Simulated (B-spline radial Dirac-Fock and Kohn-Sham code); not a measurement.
**Magnetic form factor of the 4f shell of Pa⁴³⁺**

System: protactinium as Pa⁴³⁺, [Kr] 4d10 4f2.

Input of the calculation (task.json; shells as n, l, electrons):

```json
{"items": [{
  "Z": 91,
  "q": 43,
  "cfg": [[1, 0, 2], [2, 0, 2], [2, 1, 6], [3, 0, 2], [3, 1, 6], [3, 2, 10], [4, 0, 2], [4, 1, 6], [4, 2, 10], [4, 3, 2]],
  "A": 231,
  "rrms": 5.6995,
  "do": ["scatter"],
  "s": [0.0, 0.07, 0.08, 0.1, 0.11, 0.14, 0.16, 0.19, 0.23, 0.28, 0.33, 0.39, 0.47, 0.56, 0.67, 0.8, 0.95, 1.14, 1.36, 1.62, 1.94, 2.31, 2.76],
  "pz": [0, 0.1, 0.2, 0.3, 0.4, 0.5, 0.6, 0.8, 1.0, 1.2, 1.4, 1.6, 1.8, 2.0, 2.5, 3.0, 4.0, 5.0, 7.0, 10.0, 15.0, 20.0, 30.0, 40.0, 60.0, 100.0],
  "hv_scatter": [2000, 5000, 8047.8, 10000, 100000, 200000, 500000, 1000000]
}]}
```

Launch: `python xray_run.py task.json out`

Method: Dirac-Fock orbitals of the configuration average with a finite nucleus. Computed with a radial B-spline solver. ⟨j_K⟩ is the integral of the 4f radial density with the spherical Bessel function j_K(4πsr), s = sin θ/λ.

Hund's rules give S = 1, L = 5, J = 4 for 4f2, so g = 0.800, and the dipole approximation is F = ⟨j0⟩ + C₂⟨j2⟩ with C₂ = (2 − g)/g = 1.500.

```csv
s (Å⁻¹),⟨j0⟩,⟨j2⟩,⟨j4⟩,⟨j6⟩,F (dipole)
0,1.0000,0.0000,0.0000,0.0000,1.0000
0.07,0.9962,0.0015,0.0000,0.0000,0.9985
0.08,0.9950,0.0020,0.0000,0.0000,0.9980
0.1,0.9922,0.0031,0.0000,0.0000,0.9969
0.11,0.9906,0.0038,0.0000,0.0000,0.9962
0.14,0.9848,0.0061,0.0000,0.0000,0.9939
0.16,0.9802,0.0079,0.0000,0.0000,0.9920
0.19,0.9721,0.0111,0.0000,0.0000,0.9888
0.23,0.9594,0.0161,0.0001,0.0000,0.9836
0.28,0.9404,0.0235,0.0002,0.0000,0.9757
0.33,0.9182,0.0322,0.0004,0.0000,0.9664
0.39,0.8875,0.0439,0.0008,0.0000,0.9534
0.47,0.8406,0.0615,0.0016,0.0000,0.9329
0.56,0.7811,0.0832,0.0031,0.0001,0.9060
0.67,0.7012,0.1111,0.0060,0.0002,0.8679
0.8,0.6010,0.1437,0.0111,0.0005,0.8166
0.95,0.4844,0.1776,0.0196,0.0013,0.7507
1.14,0.3452,0.2103,0.0339,0.0033,0.6607
1.36,0.2082,0.2300,0.0540,0.0075,0.5532
```

Radial moments of the shell: ⟨r²⟩ = 0.1061, ⟨r⁴⟩ = 0.01780, ⟨r⁶⟩ = 0.004344 in powers of bohr.
